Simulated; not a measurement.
A set of 12 reactions (atomization), with CCSD(T)/CBS values in kJ/mol:

| reaction | ΔE |
| --- | --- |
| `C1OC[SiH2]O1` → 2 C• + 6 H• + 2 O• + Si• | 4224.4 |
| `BC(=N)F` → B• + C• + F• + 3 H• + N• | 2618.5 |
| `CO[Si@@H](O)[Si@@H](O)Cl` → C• + Cl• + 7 H• + 3 O• + 2 Si• | 5255.5 |
| `CCB(Cl)Cl` → B• + 2 C• + 2 Cl• + 5 H• | 3816.2 |
| `[GaH2][C]1([GeH3])CC1` → 3 C• + Ga• + Ge• + 9 H• | 4694.6 |
| `N=C[NH][AlH][F]` → Al• + C• + F• + 4 H• + 2 N• | 3420.3 |
| `[CH3][Ga]([CH3])[O][Ga]([CH3])[CH3]` → 4 C• + 2 Ga• + 12 H• + O• | 6930.0 |
| `BOCCS` → B• + 2 C• + 7 H• + O• + S• | 4485.4 |
| `[O][Si](F)(F)Cl`• → Cl• + 2 F• + O• + Si• | 2000.0 |
| `CC1=N[SiH2]1` → 2 C• + 5 H• + N• + Si• | 3354.7 |
| `[CH3][GaH][Cl]` → C• + Cl• + Ga• + 4 H• | 2216.5 |
| `NB(O)O` → B• + 4 H• + N• + 2 O• | 3307.3 |

Calculated with an electronic-structure code (gas phase, PBE0-D4/def2-TZVP geometries, no zero-point term in ΔE). CCSD(T)/CBS adds triple-zeta CCSD(T) − MP2 to the extrapolated MP2 energy (def2 sets, frozen cores). Small cases extrapolate CCSD(T) itself. DFT in def2-TZVPP. B3LYP here is the variant with VWN-RPA as its local correlation; programs differ in this. Open shells (•) are unrestricted, without spin–orbit coupling. Spin–orbit coupling would lower the free atoms: a little for Al, B, C, Cl, F, O, S, Si; clearly for Ga, Ge. For Ga, Ge outer-core shells are correlated without core-valence functions, so the limit isn't a true one: a few kJ/mol of doubt a bond, and 10 to 20 or more in all where bonds break to atoms. Scalar relativity is left out up to krypton. One conformer a species, not always the lowest.

Give the mean, mean absolute and largest difference (level minus CCSD(T)/CBS, kJ/mol) for: PBE-D4, r2SCAN-D4, PBE0-D4, B3LYP-D4, B2PLYP, PBE, PBE0, B3LYP, SCS-MP2/def2-TZVPP, CCSD(T)/def2-TZVPP, MP2/def2-QZVPP, SCS-MP2/def2-QZVPP, MP2/CBS(def2), CCSD/CBS(def2). (Estimate.)

The calculation gave: 
```json
{"level": "PBE-D4", "mean": "67.7", "mean absolute": "67.8", "largest": "122.8"}
{"level": "r2SCAN-D4", "mean": "10.4", "mean absolute": "14.1", "largest": "45.7"}
{"level": "PBE0-D4", "mean": "-3.6", "mean absolute": "25.5", "largest": "-64.3"}
{"level": "B3LYP-D4", "mean": "-13.1", "mean absolute": "26.1", "largest": "-59.9"}
{"level": "B2PLYP", "mean": "-45.4", "mean absolute": "45.9", "largest": "-100.8"}
{"level": "PBE", "mean": "46.3", "mean absolute": "49.1", "largest": "113.8"}
{"level": "PBE0", "mean": "-21.8", "mean absolute": "33.9", "largest": "-95.9"}
{"level": "B3LYP", "mean": "-47.6", "mean absolute": "51.1", "largest": "-128.0"}
{"level": "SCS-MP2/def2-TZVPP", "mean": "-49.6", "mean absolute": "49.6", "largest": "-87.9"}
{"level": "CCSD(T)/def2-TZVPP", "mean": "-98.9", "mean absolute": "98.9", "largest": "-163.9"}
{"level": "MP2/def2-QZVPP", "mean": "35.2", "mean absolute": "35.6", "largest": "75.8"}
{"level": "SCS-MP2/def2-QZVPP", "mean": "17.0", "mean absolute": "18.6", "largest": "38.4"}
{"level": "MP2/CBS(def2)", "mean": "75.4", "mean absolute": "75.4", "largest": "119.6"}
{"level": "CCSD/CBS(def2)", "mean": "-60.1", "mean absolute": "60.1", "largest": "-88.7"}
```

The largest T1 diagnostic in the set is 0.018, for Al• (customary mark 0.045).

CCSD(T)/CBS is a level of theory with its own doubt, and the functionals carry their triple-zeta basis error, so these figures describe this set and don't rank the functionals.

Wall times of runs on species here (5 to 19 atoms): PBE-D4/def2-TZVPP single point (12 runs), 1.8 to 12 s each on 2 to 5 threads, plus one NVIDIA H100 GPU for 3 of the runs; B3LYP-D4/def2-TZVPP single point (12 runs), 2.3 to 16 s each on 2 to 5 threads, plus one NVIDIA H100 GPU for 3 of the runs; r2SCAN-D4/def2-TZVPP single point (12 runs), 3 to 16 s each on 2 to 5 threads, plus one NVIDIA H100 GPU for 3 of the runs; MP2/def2-QZVPP single point (10 runs), 8.1 to 34 s each on 2 to 5 threads, plus one NVIDIA H100 GPU for 3 of the runs; PBE0-D4/def2-TZVP relaxation (12 runs), 12 s to 4.9 min each on 2 to 5 threads, plus one NVIDIA H100 GPU for 3 of the runs; PBE0-D4/def2-TZVP vibrational analysis (10 runs), 33 s to 3.3 min each on 2 to 4 threads, plus one NVIDIA H100 GPU for one of the runs. They ran on various AMD EPYC and Arm Neoverse processors (where recorded). Some hosts and some GPUs were shared with other jobs. The program was a development build.
